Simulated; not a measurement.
Reactions of CH$_{8}$N$_{2}$OSi, SMILES `CN[SiH](N)O`.

Isolated molecules relaxed with PBE0-D4/def2-TZVP; ΔE leaves out vibrations. CCSD(T)/CBS is the MP2 limit (def2-TZVPP, def2-QZVPP) plus CCSD(T) − MP2 in def2-TZVPP, frozen cores. This one scheme is used for every species. DFT in def2-TZVPP. Elements past krypton have def2 core potentials. For Br, Ge, In, Sb outer-core shells are correlated without core-valence functions, which leaves a few kJ/mol of doubt a bond. Scalar relativity is left out up to krypton. Each species was taken in one conformer, which may not be the lowest.

```json
{"reaction": "`CN[SiH](N)O` + stibine → `N[SiH](O)[SbH2]` + CH₃NH₂", "HF/CBS(def2) (kJ/mol)": "61", "CCSD/CBS(def2) (kJ/mol)": "46", "B2PLYP (kJ/mol)": "49", "MP2/CBS(def2) (kJ/mol)": "40"}
{"reaction": "`CN[SiH](N)O` + `BO[SiH2]N` → `N[SiH2]O[SiH](N)O` + `BNC`", "HF/CBS(def2) (kJ/mol)": "-73", "CCSD/CBS(def2) (kJ/mol)": "-83", "B2PLYP (kJ/mol)": "-83", "MP2/CBS(def2) (kJ/mol)": "-84"}
{"reaction": "`CN[SiH](N)O` + H₂S → `N[SiH](O)S` + CH₃NH₂", "HF/CBS(def2) (kJ/mol)": "9", "CCSD/CBS(def2) (kJ/mol)": "7", "B2PLYP (kJ/mol)": "6", "MP2/CBS(def2) (kJ/mol)": "4"}
{"reaction": "`CN[SiH](N)O` + `C=C(C)O` → `CN[SiH](C)O` + `C=C(N)O`", "HF/CBS(def2) (kJ/mol)": "77", "CCSD/CBS(def2) (kJ/mol)": "77", "B2PLYP (kJ/mol)": "72", "MP2/CBS(def2) (kJ/mol)": "77"}
{"reaction": "`CN[SiH](N)O` + `[SiH3]SC[SiH2]Cl` → `N[SiH](O)S[SiH3]` + `CNC[SiH2]Cl`", "HF/CBS(def2) (kJ/mol)": "19", "CCSD/CBS(def2) (kJ/mol)": "20", "B2PLYP (kJ/mol)": "19", "MP2/CBS(def2) (kJ/mol)": "21"}
{"reaction": "`CN[SiH](N)O` + `CC(C)C` → `CN[SiH2]O` + `CC(C)CN`", "HF/CBS(def2) (kJ/mol)": "151", "CCSD/CBS(def2) (kJ/mol)": "150", "B2PLYP (kJ/mol)": "148", "MP2/CBS(def2) (kJ/mol)": "154"}
{"reaction": "`CN[SiH](N)O` + `[OH][InH][Br]` → `N[SiH](O)Br` + `C[NH][InH][OH]`", "HF/CBS(def2) (kJ/mol)": "115", "CCSD/CBS(def2) (kJ/mol)": "91", "B2PLYP (kJ/mol)": "93", "MP2/CBS(def2) (kJ/mol)": "84"}
{"reaction": "`CN[SiH](N)O` + `C[O][Ge][SH]` → `C[O][Ge][S]C` + `N[SiH](N)O`", "HF/CBS(def2) (kJ/mol)": "-24", "CCSD/CBS(def2) (kJ/mol)": "-31", "B2PLYP (kJ/mol)": "-32", "MP2/CBS(def2) (kJ/mol)": "-38"}
{"reaction": "`CN[SiH](N)O` + `B[Si](F)(F)[SiH3]` → `CN[SiH](N)[SiH3]` + `B[Si](O)(F)F`", "HF/CBS(def2) (kJ/mol)": "-11", "CCSD/CBS(def2) (kJ/mol)": "-10", "B2PLYP (kJ/mol)": "-10", "MP2/CBS(def2) (kJ/mol)": "-12"}
{"reaction": "`CN[SiH](N)O` + `C=C[Si](N)(O)O` → `N[SiH](O)[Si](N)(O)O` + `C=CNC`", "HF/CBS(def2) (kJ/mol)": "140", "CCSD/CBS(def2) (kJ/mol)": "129", "B2PLYP (kJ/mol)": "119", "MP2/CBS(def2) (kJ/mol)": "131"}
```

Task: Give the CCSD(T)/CBS values in the same order. (Estimate.)

Result: the program gave: 43, -85, 6, 76, 19, 149, 88, -33, -11, 126 kJ/mol.

Largest T1 diagnostic: 0.016, for `C[NH][InH][OH]`.

Wall-clock times of runs on species here (3 to 16 atoms): PBE0-D4/def2-TZVPP single point (30 runs), 0.25 to 11 s each on 2 to 4 threads, plus one NVIDIA H100 GPU for 4 of the runs; CCSD(T)/def2-QZVPP single point (2 runs), 8 to 8.5 s each on 2 threads; MP2/def2-QZVPP single point (28 runs), 3.5 to 41 s each on 2 to 4 threads, plus one NVIDIA H100 GPU for 4 of the runs; PBE0-D4/def2-TZVP relaxation (30 runs), 0.6 to 78 s each on 2 to 4 threads, plus one NVIDIA H100 GPU for 4 of the runs; CCSD(T)/def2-TZVPP single point (30 runs), 0.3 s to 16 min each on 2 to 4 threads, plus one NVIDIA H100 GPU for 4 of the runs; PBE0-D4/def2-TZVP vibrational analysis (22 runs), 2.9 s to 4.1 min each on 2 to 4 threads. They ran on various AMD EPYC, Arm Neoverse and Intel Xeon processors (where recorded). Some hosts and some GPUs were shared with other jobs. The program was a development build.
